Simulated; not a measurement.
Reaction (formal exchange of groups at a C–C bond): `BC(=C)CC` + `[SiH3][SbH2]` → `C[CH2][SbH][SiH3]` + `BC=C`

Gas-phase electronic energies from the program, PBE0-D4/def2-TZVP geometries. CBS: MP2 limit from def2 TZ/QZ plus the TZ coupled-cluster correction, frozen cores. Functionals use def2-TZVPP. B3LYP here is the variant with VWN-RPA as its local correlation; programs differ in this. def2 core potentials past Kr. For Sb outer-core shells are correlated without core-valence functions, which leaves a few kJ/mol of doubt a bond. One conformer a species, not always the lowest.

Task: Is it downhill or uphill in electronic energy at CCSD(T)/CBS, and by how much? (An estimate is asked.)

Result: Computed: Downhill: ΔE = -1.4 kcal/mol.

Task: What do these levels give: r2SCAN-D4, B3LYP-D4, ωB97X-V, ωB97M-V, PBE, PBE0, B3LYP, SCS-MP2/def2-TZVPP, MP2/def2-QZVPP, SCS-MP2/def2-QZVPP, HF/CBS(def2), CCSD/CBS(def2)? (An estimate is asked.)

Result: the program gave: r2SCAN-D4 0.3, B3LYP-D4 -0.3, ωB97X-V 0.8, ωB97M-V 0.4, PBE 0.2, PBE0 0.7, B3LYP -0.1, SCS-MP2/def2-TZVPP -1.1, MP2/def2-QZVPP -1.9, SCS-MP2/def2-QZVPP -1.6, HF/CBS(def2) 0.8, CCSD/CBS(def2) -1.1 kcal/mol.

Largest T1 diagnostic among the species: 0.014.

In def2-TZVPP, CCSD(T) changes the Hartree–Fock value by −1.3 kcal/mol (the triples alone add −0.3 kcal/mol) and MP2 changes it by −2.2 kcal/mol.

Wall-clock times of runs on species here (7 to 14 atoms): PBE0-D4/def2-TZVPP single point (4 runs), 2 to 3.1 s each; B97M-V/def2-TZVPP single point (3 runs), 4.3 to 9.5 s each; PBE0-D4/def2-TZVP relaxation (4 runs), 9 to 35 s each; CCSD(T)/def2-TZVPP single point (4 runs), 16 s to 4.6 min each. They ran on 2 to 4 threads of Arm Neoverse V1 or Arm Neoverse V2 (where recorded). Some hosts were shared, and the program was a development build.
